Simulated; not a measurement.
HBClS, SMILES `S[B-]Cl` (lower singlet) (charge -1, multiplicity 1). This singlet lies 1.06 eV below the relaxed triplet at the level frozen-core CCSD(T)/aug-cc-pVTZ.

Cartesian coordinates (Å):
SMILES: S[B-]Cl
```xyz
4

S     -0.8043    -0.6013     0.1599
B      0.5264     0.6972    -0.1950
Cl     2.1341    -0.2877     0.1339
H     -1.8561     0.1918    -0.0988
```
Charge -1, spin multiplicity 1.

The restricted HF start is unstable towards unrestricted orbitals.

Give the natural occupations of the active orbitals, the CASSCF energy and the corrected energy for the program with frozen-core SC-NEVPT2@CASSCF(2e,2o)/aug-cc-pVTZ // B3LYP-D3(BJ)/def2-TZVPD.


```
Item                        Value
-------------------  ------------
natural occupations    1.91, 0.09
CASSCF energy        -882.3705 Ha
corrected energy     -882.8325 Ha
```
